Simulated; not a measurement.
# Nudged elastic band run: BClF$_{2}$H

Input:

```yaml
crystal:
  periodic: [false, false, false]
  atoms:
    - { symbol: B, position_ang: [0.049499, 0.0, -0.409912] }
    - { symbol: F, position_ang: [0.068788, 0.0, 0.887496] }
    - { symbol: Cl, position_ang: [1.54322, 0.0, -1.318229] }
    - { symbol: F, position_ang: [-1.09452, 0.0, -1.022878] }
    - { symbol: H, position_ang: [-0.099288, 0.0, 4.633525] }
magnetization:
  spin_polarized: true
  initial_magnetization: 1
basis:
  gaussian: { orbitals: def2-SVP }
hamiltonian:
  xc: hf
neb:
  order_check: false
  images: 9
  f_tol: 0.05
  max_iterations: 60
  final_atoms:
    - { symbol: B, position_ang: [0.36156591, 5.29e-05, -0.41800598] }
    - { symbol: F, position_ang: [-0.79607915, 0.00014335, 2.75022788] }
    - { symbol: Cl, position_ang: [1.67345719, -6.446e-05, -1.57999976] }
    - { symbol: F, position_ang: [-0.87446971, -7.427e-05, -0.7859273] }
    - { symbol: H, position_ang: [0.10322475, -5.751e-05, 2.80370717] }
  initial_path:
    images:
      - { positions_ang: [[0.049499, 0.0, -0.409912], [0.068788, 0.0, 0.887496], [1.54322, 0.0, -1.318229], [-1.09452, 0.0, -1.022878], [-0.099288, 0.0, 4.633525]] }
      - { positions_ang: [[0.03916333, 0.0, -0.32785505], [0.05583006, 0.0, 1.02406892], [1.55556576, 0.0, -1.24177484], [-1.10518949, 0.0, -0.94932726], [-0.07767065, 0.0, 4.26489023]] }
      - { positions_ang: [[0.02882766, 0.0, -0.2457981], [0.04287211, 0.0, 1.16064184], [1.56791153, 0.0, -1.16532069], [-1.11585899, 0.0, -0.87577651], [-0.05605331, 0.0, 3.89625546]] }
      - { positions_ang: [[0.01849199, 0.0, -0.16374115], [0.02991417, 0.0, 1.29721476], [1.58025729, 0.0, -1.08886653], [-1.12652848, 0.0, -0.80222577], [-0.03443596, 0.0, 3.52762069]] }
      - { positions_ang: [[0.00815632, 0.0, -0.0816842], [0.01695622, 0.0, 1.43378768], [1.59260306, 0.0, -1.01241237], [-1.13719797, 0.0, -0.72867502], [-0.01281862, 0.0, 3.15898592]] }
      - { positions_ang: [[-0.00217935, 0.0, 0.00037275], [0.00399828, 0.0, 1.5703606], [1.60494882, 0.0, -0.93595822], [-1.14786747, 0.0, -0.65512428], [0.00879873, 0.0, 2.79035115]] }
      - { positions_ang: [[0.0705697, 1.058e-05, -0.083303], [-0.15601721, 2.867e-05, 1.80633405], [1.61865049, -1.289e-05, -1.06476653], [-1.09318792, -1.485e-05, -0.68128488], [0.02768393, -1.15e-05, 2.79302235]] }
      - { positions_ang: [[0.14331875, 2.116e-05, -0.16697874], [-0.31603269, 5.734e-05, 2.04230751], [1.63235217, -2.579e-05, -1.19357484], [-1.03850836, -2.971e-05, -0.70744549], [0.04656914, -2.301e-05, 2.79569356]] }
      - { positions_ang: [[0.21606781, 3.174e-05, -0.25065449], [-0.47604818, 8.601e-05, 2.27828097], [1.64605384, -3.868e-05, -1.32238314], [-0.98382881, -4.456e-05, -0.73360609], [0.06545434, -3.451e-05, 2.79836476]] }
      - { positions_ang: [[0.28881686, 4.232e-05, -0.33433024], [-0.63606366, 0.00011468, 2.51425442], [1.65975552, -5.157e-05, -1.45119145], [-0.92914926, -5.942e-05, -0.7597667], [0.08433955, -4.601e-05, 2.80103596]] }
      - { positions_ang: [[0.36156591, 5.29e-05, -0.41800598], [-0.79607915, 0.00014335, 2.75022788], [1.67345719, -6.446e-05, -1.57999976], [-0.87446971, -7.427e-05, -0.7859273], [0.10322475, -5.751e-05, 2.80370717]] }
```

Launched with:

```bash
$ dft run input.yaml --threads 1 --pin off --max-ram 2048MiB --backend cpu --events-out ev --progress --plain --runs-dir out
```

Output, in part (warnings, iteration lines):

```
NEB end point (image 0): max|allowed force component| = 1.557e-2 eV/Å (the criterion of neb.relax_end_points is 1.000e-2)
NEB end point (image 10): max|allowed force component| = 2.471e-2 eV/Å (the criterion of neb.relax_end_points is 1.000e-2)
NEB iter   1: max|band force component| = 1.462e1 eV/Å  barrier→ = 3.3744 eV  barrier← = 1.7268 eV  Δτ_max = 0.1998 Å  (560 SCF iters)
NEB iter   2: max|band force component| = 3.043e0 eV/Å  barrier→ = 3.0342 eV  barrier← = 1.3866 eV  Δτ_max = 0.1999 Å  (375 SCF iters)
NEB iter   3: max|band force component| = 4.291e0 eV/Å  barrier→ = 2.8693 eV  barrier← = 1.2218 eV  Δτ_max = 0.1003 Å  (375 SCF iters)
NEB iter   4: max|band force component| = 1.103e0 eV/Å  barrier→ = 2.8618 eV  barrier← = 1.2142 eV  Δτ_max = 0.2000 Å  (388 SCF iters)
NEB iter   5: max|band force component| = 1.693e0 eV/Å  barrier→ = 2.8842 eV  barrier← = 1.2367 eV  Δτ_max = 0.1003 Å  (375 SCF iters)
NEB iter   6: max|band force component| = 1.886e0 eV/Å  barrier→ = 2.6419 eV  barrier← = 0.9943 eV  Δτ_max = 0.0495 Å  (360 SCF iters)
NEB iter   7: max|band force component| = 1.337e0 eV/Å  barrier→ = 2.6600 eV  barrier← = 1.0124 eV  Δτ_max = 0.0511 Å  (370 SCF iters)
NEB iter   8: max|band force component| = 5.655e-1 eV/Å  barrier→ = 2.7234 eV  barrier← = 1.0758 eV  Δτ_max = 0.1024 Å  (365 SCF iters)
NEB iter   9: max|band force component| = 8.186e-1 eV/Å  barrier→ = 3.2598 eV  barrier← = 1.6122 eV  Δτ_max = 0.0501 Å  (357 SCF iters)
NEB iter  10: max|band force component| = 1.181e0 eV/Å  barrier→ = 3.6554 eV  barrier← = 2.0079 eV  Δτ_max = 0.0251 Å  (372 SCF iters)
NEB iter  11: max|band force component| = 9.242e-1 eV/Å  barrier→ = 3.7174 eV  barrier← = 2.0699 eV  Δτ_max = 0.0252 Å  (374 SCF iters)
NEB iter  12: max|band force component| = 1.062e0 eV/Å  barrier→ = 3.7159 eV  barrier← = 2.0684 eV  Δτ_max = 0.0125 Å  (371 SCF iters)
NEB iter  13: max|band force component| = 6.877e0 eV/Å  barrier→ = 3.7516 eV  barrier← = 2.1040 eV  CI = image 5  Δτ_max = 0.0252 Å  (375 SCF iters)
NEB iter  14: max|band force component| = 5.701e0 eV/Å  barrier→ = 3.8966 eV  barrier← = 2.2490 eV  CI = image 5  Δτ_max = 0.0505 Å  (381 SCF iters)
NEB iter  15: max|band force component| = 2.815e0 eV/Å  barrier→ = 3.9710 eV  barrier← = 2.3234 eV  CI = image 5  Δτ_max = 0.0503 Å  (414 SCF iters)
NEB iter  16: max|band force component| = 1.031e0 eV/Å  barrier→ = 3.8734 eV  barrier← = 2.2259 eV  CI = image 5  Δτ_max = 0.0892 Å  (398 SCF iters)
NEB iter  17: max|band force component| = 9.705e-1 eV/Å  barrier→ = 3.7982 eV  barrier← = 2.1506 eV  CI = image 5  Δτ_max = 0.1018 Å  (400 SCF iters)
NEB iter  18: max|band force component| = 6.251e-1 eV/Å  barrier→ = 3.7638 eV  barrier← = 2.1162 eV  CI = image 5  Δτ_max = 0.1747 Å  (380 SCF iters)
NEB iter  19: max|band force component| = 2.641e0 eV/Å  barrier→ = 3.7263 eV  barrier← = 2.0788 eV  CI = image 5  Δτ_max = 0.0925 Å  (398 SCF iters)
NEB iter  20: max|band force component| = 1.345e0 eV/Å  barrier→ = 3.7058 eV  barrier← = 2.0582 eV  CI = image 5  Δτ_max = 0.1766 Å  (395 SCF iters)
NEB iter  21: max|band force component| = 4.898e0 eV/Å  barrier→ = 3.6625 eV  barrier← = 2.0149 eV  CI = image 5  Δτ_max = 0.0914 Å  (394 SCF iters)
NEB iter  22: max|band force component| = 1.051e0 eV/Å  barrier→ = 3.6468 eV  barrier← = 1.9992 eV  CI = image 5  Δτ_max = 0.1168 Å  (396 SCF iters)
NEB iter  23: max|band force component| = 5.725e-1 eV/Å  barrier→ = 3.6325 eV  barrier← = 1.9849 eV  CI = image 5  Δτ_max = 0.0555 Å  (393 SCF iters)
NEB iter  24: max|band force component| = 5.541e-1 eV/Å  barrier→ = 3.6202 eV  barrier← = 1.9726 eV  CI = image 5  Δτ_max = 0.0671 Å  (407 SCF iters)
NEB iter  25: max|band force component| = 5.798e-1 eV/Å  barrier→ = 3.6112 eV  barrier← = 1.9636 eV  CI = image 5  Δτ_max = 0.1760 Å  (406 SCF iters)
NEB iter  26: max|band force component| = 6.130e0 eV/Å  barrier→ = 3.5921 eV  barrier← = 1.9445 eV  CI = image 5  Δτ_max = 0.0910 Å  (407 SCF iters)
NEB iter  27: max|band force component| = 6.083e0 eV/Å  barrier→ = 3.0123 eV  barrier← = 1.3647 eV  CI = image 5  Δτ_max = 0.0460 Å  (381 SCF iters)
NEB iter  28: max|band force component| = 5.326e0 eV/Å  barrier→ = 3.3667 eV  barrier← = 1.7192 eV  CI = image 5  Δτ_max = 0.0920 Å  (381 SCF iters)
NEB iter  29: max|band force component| = 4.466e0 eV/Å  barrier→ = 3.2305 eV  barrier← = 1.5829 eV  CI = image 5  Δτ_max = 0.0454 Å  (386 SCF iters)
NEB iter  30: max|band force component| = 3.389e0 eV/Å  barrier→ = 3.4934 eV  barrier← = 1.8458 eV  CI = image 5  Δτ_max = 0.0456 Å  (399 SCF iters)
NEB iter  31: max|band force component| = 4.341e0 eV/Å  barrier→ = 3.4350 eV  barrier← = 1.7874 eV  CI = image 5  Δτ_max = 0.0231 Å  (399 SCF iters)
NEB iter  32: max|band force component| = 2.385e0 eV/Å  barrier→ = 3.5683 eV  barrier← = 1.9207 eV  CI = image 5  Δτ_max = 0.0457 Å  (391 SCF iters)
NEB iter  33: max|band force component| = 2.489e0 eV/Å  barrier→ = 3.5336 eV  barrier← = 1.8861 eV  CI = image 5  Δτ_max = 0.0227 Å  (408 SCF iters)
NEB iter  34: max|band force component| = 4.592e-1 eV/Å  barrier→ = 3.5713 eV  barrier← = 1.9237 eV  CI = image 5  Δτ_max = 0.0455 Å  (402 SCF iters)
NEB iter  35: max|band force component| = 8.127e-1 eV/Å  barrier→ = 3.5641 eV  barrier← = 1.9165 eV  CI = image 5  Δτ_max = 0.0228 Å  (426 SCF iters)
NEB iter  36: max|band force component| = 4.114e-1 eV/Å  barrier→ = 3.5547 eV  barrier← = 1.9071 eV  CI = image 5  Δτ_max = 0.0455 Å  (382 SCF iters)
NEB iter  37: max|band force component| = 4.564e-1 eV/Å  barrier→ = 3.5486 eV  barrier← = 1.9011 eV  CI = image 5  Δτ_max = 0.0454 Å  (408 SCF iters)
NEB iter  38: max|band force component| = 8.428e-1 eV/Å  barrier→ = 3.5420 eV  barrier← = 1.8944 eV  CI = image 5  Δτ_max = 0.0228 Å  (382 SCF iters)
NEB iter  39: max|band force component| = 3.979e-1 eV/Å  barrier→ = 3.5398 eV  barrier← = 1.8922 eV  CI = image 5  Δτ_max = 0.0214 Å  (377 SCF iters)
NEB iter  40: max|band force component| = 3.016e-1 eV/Å  barrier→ = 3.5358 eV  barrier← = 1.8882 eV  CI = image 5  Δτ_max = 0.0452 Å  (364 SCF iters)
NEB iter  41: max|band force component| = 1.777e0 eV/Å  barrier→ = 3.5342 eV  barrier← = 1.8866 eV  CI = image 5  Δτ_max = 0.0228 Å  (337 SCF iters)
NEB iter  42: max|band force component| = 3.288e-1 eV/Å  barrier→ = 3.5328 eV  barrier← = 1.8852 eV  CI = image 5  Δτ_max = 0.0457 Å  (357 SCF iters)
NEB iter  43: max|band force component| = 4.080e-1 eV/Å  barrier→ = 3.5312 eV  barrier← = 1.8836 eV  CI = image 5  Δτ_max = 0.0227 Å  (356 SCF iters)
NEB iter  44: max|band force component| = 2.622e-1 eV/Å  barrier→ = 3.5303 eV  barrier← = 1.8827 eV  CI = image 5  Δτ_max = 0.0228 Å  (356 SCF iters)
NEB iter  45: max|band force component| = 2.221e-1 eV/Å  barrier→ = 3.5286 eV  barrier← = 1.8810 eV  CI = image 5  Δτ_max = 0.0226 Å  (367 SCF iters)
NEB iter  46: max|band force component| = 2.129e0 eV/Å  barrier→ = 3.5146 eV  barrier← = 1.8670 eV  CI = image 5  Δτ_max = 0.0113 Å  (361 SCF iters)
NEB iter  47: max|band force component| = 1.447e-1 eV/Å  barrier→ = 3.5274 eV  barrier← = 1.8798 eV  CI = image 5  Δτ_max = 0.0226 Å  (340 SCF iters)
NEB iter  48: max|band force component| = 1.119e-1 eV/Å  barrier→ = 3.5269 eV  barrier← = 1.8793 eV  CI = image 5  Δτ_max = 0.0227 Å  (339 SCF iters)
NEB iter  49: max|band force component| = 1.057e-1 eV/Å  barrier→ = 3.5266 eV  barrier← = 1.8790 eV  CI = image 5  Δτ_max = 0.0226 Å  (330 SCF iters)
NEB iter  50: max|band force component| = 9.446e-2 eV/Å  barrier→ = 3.5264 eV  barrier← = 1.8788 eV  CI = image 5  Δτ_max = 0.0227 Å  (328 SCF iters)
NEB iter  51: max|band force component| = 1.374e-1 eV/Å  barrier→ = 3.5262 eV  barrier← = 1.8787 eV  CI = image 5  Δτ_max = 0.0113 Å  (324 SCF iters)
NEB iter  52: max|band force component| = 9.167e-2 eV/Å  barrier→ = 3.5261 eV  barrier← = 1.8785 eV  CI = image 5  Δτ_max = 0.0228 Å  (321 SCF iters)
NEB iter  53: max|band force component| = 2.069e0 eV/Å  barrier→ = 3.5038 eV  barrier← = 1.8562 eV  CI = image 5  Δτ_max = 0.0114 Å  (343 SCF iters)
NEB iter  54: max|band force component| = 1.240e0 eV/Å  barrier→ = 3.5196 eV  barrier← = 1.8720 eV  CI = image 5  Δτ_max = 0.0225 Å  (341 SCF iters)
NEB iter  55: max|band force component| = 1.017e0 eV/Å  barrier→ = 3.5232 eV  barrier← = 1.8756 eV  CI = image 5  Δτ_max = 0.0174 Å  (362 SCF iters)
NEB iter  56: max|band force component| = 8.434e-2 eV/Å  barrier→ = 3.5254 eV  barrier← = 1.8778 eV  CI = image 5  Δτ_max = 0.0171 Å  (342 SCF iters)
NEB iter  57: max|band force component| = 9.898e-2 eV/Å  barrier→ = 3.5253 eV  barrier← = 1.8777 eV  CI = image 5  Δτ_max = 0.0086 Å  (334 SCF iters)
NEB iter  58: max|band force component| = 7.725e-2 eV/Å  barrier→ = 3.5247 eV  barrier← = 1.8772 eV  CI = image 5  Δτ_max = 0.0171 Å  (329 SCF iters)
NEB iter  59: max|band force component| = 1.087e-1 eV/Å  barrier→ = 3.5246 eV  barrier← = 1.8770 eV  CI = image 5  Δτ_max = 0.0085 Å  (337 SCF iters)
NEB iter  60: max|band force component| = 6.723e-2 eV/Å  barrier→ = 3.5246 eV  barrier← = 1.8770 eV  CI = image 5  Δτ_max = 0.0085 Å  (338 SCF iters)
Error: NEB band did not converge after 60 iterations: max|band force component| = 6.72e-2 eV/Å (threshold 5.0e-2); raise `neb.max_iterations` in a new run, which can start from the last band evaluated (`neb.initial_path`, with `crystal.atoms` and `neb.final_atoms` set to its first and last images), …
```

The run ended unconverged. The band didn't meet its force threshold, so its energies are provisional: the largest band force was still 0.07 eV/Å, and over the last iterations the top stayed at 3.52 eV. Inner images lie below an end point, which means an intermediate or an end that isn't the lowest structure nearby.

Final band (atoms are numbered from 1 in the order of the input):

| image | path coordinate (Å) | energy (eV) | B1–F2 (Å) | F2–H5 (Å) |
| --- | --- | --- | --- | --- |
| 0 | 0.00 | 0.00 | 1.30 | 3.75 |
| 1 | 0.82 | 0.00 | 1.30 | 3.52 |
| 2 | 1.64 | 0.00 | 1.30 | 3.85 |
| 3 | 2.46 | 0.00 | 1.30 | 3.33 |
| 4 | 3.28 | 0.11 | 1.30 | 2.27 |
| 5 | 4.10 | 3.52 | 1.48 | 1.13 |
| 6 | 5.20 | 1.54 | 2.72 | 0.90 |
| 7 | 6.30 | 1.58 | 2.74 | 0.90 |
| 8 | 7.39 | 1.60 | 2.90 | 0.90 |
| 9 | 8.49 | 1.58 | 2.90 | 0.90 |
| 10 | 9.58 | 1.65 | 3.37 | 0.90 |

The run took 5.6 min on 1 thread of Arm Neoverse V2, on a shared host, peak memory 0.14 GiB.
